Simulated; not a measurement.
Input (RI-MP2/def2-QZVPPD):
A basis named .json is the Basis Set Exchange file of that set.

Input:
```yaml
crystal:
  periodic: [false, false, false]
  atoms:
    - {symbol: Rb, position_ang: [-0.00000000, -0.00000000, -1.22824055]}
    - {symbol: Cl, position_ang: [0.00000000, 0.00000000, 2.67322944]}
basis:
  gaussian:
    orbitals: def2-QZVPPD.json
    fitting: {mean_field: def2-universal-jkfit, correlation: def2-QZVPPD-RIFIT.json}
total_charge: 1
magnetization: {spin_polarized: true, initial_magnetization: 1}
correlation: {method: mp2, electrons: outside_noble_gas}
```

Output:

```
Functional definition: HF
integrals: 0.05 GiB planned
239 factors; integrals over basis functions are off by at most 1.5e0 eV
363 factors; integrals over basis functions are off by at most 1.2e0 eV
mean field: 0.24 GiB planned
mean field evaluation 1: about -13146.3215 eV, gradient 1.5e1 eV
mean field evaluation 2: about -13147.2935 eV, gradient 5.3e0 eV
mean field evaluation 4: about -13147.3578 eV, gradient 3.3e-1 eV
mean field evaluation 8: about -13145.9505 eV, gradient 1.2e1 eV
mean field evaluation 16: about -13147.1988 eV, gradient 8.9e-1 eV
mean field evaluation 32: about -13147.3175 eV, gradient 2.4e0 eV
mean field -13147.35880384 eV, -483.1565244411 hartree, gradient 1.2e-6 eV, S^2 0.760639; 9 other end points of the search recorded, 0 dependent functions left out
9 core orbitals not correlated, not the lowest: weight in the atoms' cores, before any rotation towards them, 0.999 or more for the frozen orbitals, at most 0.001 for the correlated occupied ones
reference -13147.35880384 eV, -483.1565244411 hartree; 4, 3 occupied and 129, 130 virtual orbitals, 363 factors
second order -4.78909410 eV of doubles, -0.00000000 eV of singles
Total energy: -13152.14789794 eV, -483.3325204031 hartree
```
